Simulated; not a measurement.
Results of a calculation; reference values are marked as such.
Ts I, 117 electrons, occupied as [Rn] 5f14 6d10 7s1 7p6 (a chosen configuration; the ground configuration is not known).

Level of theory: Dirac Kohn-Sham, B86b exchange with PBE correlation, spin-unpolarised, spherical densities, point nucleus (a radial shooting solver on a logarithmic mesh with Libxc functionals).

Energy parts (eV):
part                       energy
total                 -1465127.72
kinetic                2315483.93
electron-nucleus      -4269178.98
Hartree                 509813.00
exchange-correlation    -21245.68

Orbitals (lengths in bohr, moments of r in powers of bohr; r(max) is where P^2 peaks; r(90%) holds 90 % of the orbital's charge):
orbital	occ.	eigenvalue (eV)	r(90%)	<1/r>	<r>	r(max)
1s1/2	2	-219153.2	0.0171	222.5	0.008826	0.004490
2s1/2	2	-45623.21	0.0593	60.62	0.03630	0.03120
2p1/2	2	-44175.54	0.0497	59.93	0.02787	0.01965
2p3/2	4	-29990.22	0.0692	30.31	0.04239	0.03281
3s1/2	2	-12347.39	0.146	20.59	0.09744	0.09106
3p1/2	2	-11724.99	0.139	20.31	0.09003	0.08270
3p3/2	4	-8261.641	0.174	12.43	0.1159	0.1080
3d3/2	4	-7440.939	0.154	12.33	0.09854	0.08130
3d5/2	6	-6893.839	0.162	11.32	0.1053	0.08723
4s1/2	2	-3617.533	0.301	8.580	0.2096	0.2026
4p1/2	2	-3326.241	0.299	8.398	0.2056	0.1974
4p3/2	4	-2324.328	0.364	5.744	0.2522	0.2433
4d3/2	4	-1920.840	0.359	5.577	0.2431	0.2293
4d5/2	6	-1769.991	0.375	5.216	0.2549	0.2405
4f5/2	6	-1242.521	0.355	5.009	0.2338	0.1953
4f7/2	8	-1197.501	0.362	4.875	0.2392	0.2000
5s1/2	2	-991.7175	0.580	3.933	0.4120	0.4018
5p1/2	2	-862.2005	0.593	3.792	0.4183	0.4054
5p3/2	4	-566.0214	0.717	2.772	0.5073	0.4898
5d3/2	4	-392.1456	0.763	2.576	0.5310	0.5025
5d5/2	6	-352.3114	0.798	2.427	0.5558	0.5248
6s1/2	2	-208.9473	1.15	1.783	0.8184	0.7807
6p1/2	2	-160.0758	1.22	1.659	0.8654	0.8152
5f5/2	6	-144.1653	0.924	2.091	0.6203	0.5518
5f7/2	8	-135.0387	0.946	2.036	0.6347	0.5634
6p3/2	4	-90.7547	1.53	1.230	1.081	1.003
6d3/2	4	-35.7545	1.90	1.002	1.304	1.148
6d5/2	6	-29.4624	2.03	0.9343	1.388	1.212
7s1/2	1	-25.9236	2.64	0.7165	1.849	1.662
7p1/2	2	-13.6782	3.16	0.6032	2.167	1.872
7p3/2	4	-5.3776	4.54	0.4130	3.052	2.531

The highest occupied level is 7p3/2 at -5.378 eV. Summed over all electrons, <r^2> = 100.3 bohr^2, which gives a Langevin (diamagnetic) susceptibility term of -79.5 x 10^-6 cm^3/mol. The density falls to 0.001 e/bohr^3 at r = 4.94 bohr.

The run behind this took 0.33 s of wall time on one thread (processor not recorded).
